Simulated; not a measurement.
Computed with an electronic-structure code on PBE0-D4/def2-TZVP structures; ΔE is electronic, products minus reactants. CBS: MP2 limit from def2 TZ/QZ plus the TZ coupled-cluster correction, frozen cores. DFT in def2-TZVPP. B3LYP here is the variant with VWN-RPA as its local correlation; programs differ in this. One conformer a species, not always the lowest.

Consider the substitution at a C–Si bond: `C[SiH2][AlH][O][SiH3]` + `O=C(O)C(F)(F)F` → `COC(=O)C(F)(F)F` + `[SiH3][O][AlH][SiH3]`.

| level | ΔE (kJ/mol) |
| --- | --- |
| PBE-D4 | 74.3 |
| B3LYP | 65.3 |
| HF/def2-TZVPP | 58.2 |
| SCS-MP2/def2-TZVPP | 69.2 |

What does CCSD(T)/CBS give? (Estimate.)

The program gave: +72.7 kJ/mol. The listed levels differ from it by 1.6, -7.4, -14.5, -3.5 kJ/mol.

Largest T1 diagnostic among the species: 0.014.

The D4 term adds +3.2 kJ/mol with B3LYP and +1.9 kJ/mol with PBE0; it sums over pairs of atoms, weighted by their polarisabilities, and B3LYP, whose exchange is more repulsive, gets the larger term. In def2-TZVPP, CCSD(T) changes the Hartree–Fock value by +11.3 kJ/mol (the triples alone add +0.4 kJ/mol) and MP2 changes it by +18.1 kJ/mol.

CCSD(T)/CBS has its own doubt, a few kJ/mol and more with outer-core shells, so smaller differences from it don't rank the levels.

Wall times of runs on species here: CCSD(T)/def2-TZVPP single point (4 runs), 4.8 s to 7.1 min each. They ran on 2 to 4 threads of various AMD EPYC, Arm Neoverse and Intel Xeon processors, plus one NVIDIA H100 GPU for one of the runs. Shared hosts and GPUs; development build.
